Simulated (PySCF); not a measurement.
Ga(F)2(OH)(SH2) (F2GaH3OS), SMILES S.[OH][Ga]([F])[F] (of its parts, which are bonded in the computed structure), neutral, multiplicity 1.

Coordinates come from a PBE0-D3(BJ)/def2-SVP optimisation. The structure was generated by enumeration; whether it is a known compound was not checked. One conformer was computed; it need not be the lowest.

Method: TDDFT-PBE/def2-SVPD (PySCF).

Vertical excitations. The molecule is in vacuum.

| state | energy (eV) | λ (nm) | f | main pairs |
|---|---|---|---|---|
| S1 | 5.61 | 221 | 0.014 | HOMO→LUMO+1 54 %, HOMO→LUMO 45 % |
| S2 | 5.66 | 219 | 0.038 | HOMO→LUMO 52 %, HOMO→LUMO+1 46 % |
| S3 | 6.17 | 201 | 0.005 | HOMO→LUMO+2 97 % |
| S4 | 6.29 | 197 | 0.009 | HOMO−1→LUMO+1 58 %, HOMO−1→LUMO 40 % |
| S5 | 6.41 | 193 | 0.042 | HOMO−1→LUMO 50 %, HOMO−1→LUMO+1 39 %, HOMO−1→LUMO+2 8 % |
| S6 | 6.64 | 187 | 0.030 | HOMO−2→LUMO+1 52 %, HOMO−2→LUMO 46 % |
| S7 | 6.70 | 185 | 0.066 | HOMO−2→LUMO+1 46 %, HOMO−2→LUMO 46 % |
| S8 | 6.85 | 181 | 0.012 | HOMO−3→LUMO 93 % |
| S9 | 6.88 | 180 | 0.000 | HOMO−3→LUMO+1 99 % |
| S10 | 6.95 | 178 | 0.009 | HOMO−4→LUMO 85 % |
| T1 | 5.34 | 232 | 0 | HOMO→LUMO 97 % |
| T2 | 5.55 | 223 | 0 | HOMO→LUMO+1 97 % |
| T3 | 5.98 | 207 | 0 | HOMO→LUMO+2 96 % |
| T4 | 6.00 | 207 | 0 | HOMO−1→LUMO 94 % |
Triplets are in the Tamm–Dancoff approximation, which puts them higher than full response would, so one can lie above its singlet here.
